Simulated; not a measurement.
`CN([SiH2]O)[SiH2]Cl` + `CC#C[SiH3]` → `CC#C[SiH2]Cl` + `CN([SiH3])[SiH2]O`  (redistribution)

Isolated molecules relaxed with PBE0-D4/def2-TZVP; ΔE leaves out vibrations. CCSD(T)/CBS adds triple-zeta CCSD(T) − MP2 to the extrapolated MP2 energy (def2 sets, frozen cores). One conformer a species, not always the lowest.

```csv
level,ΔE (kcal/mol)
SCS-MP2/def2-TZVPP,2.4
HF/CBS(def2),2.2
```

(1) What does CCSD(T)/CBS give? (An estimate is asked.)

Largest T1 diagnostic among the species: 0.012.

Answers

(1) The calculation gave: +2.8 kcal/mol. The listed levels differ from it by -0.4, -0.6 kcal/mol.

The D4 term adds +1.1 kcal/mol with B3LYP and +0.6 kcal/mol with PBE0; it sums over pairs of atoms, weighted by their polarisabilities, and B3LYP, whose exchange is more repulsive, gets the larger term.

B3LYP here is the variant with VWN-RPA as its local correlation; programs differ in this.

CCSD(T)/CBS has its own doubt, a few kJ/mol and more with outer-core shells, so smaller differences from it don't rank the levels.

Wall time of a run on species here: PBE0-D4/def2-TZVP vibrational analysis, 2.7 min. It ran on 2 threads of Arm Neoverse V1. Shared host; development build.
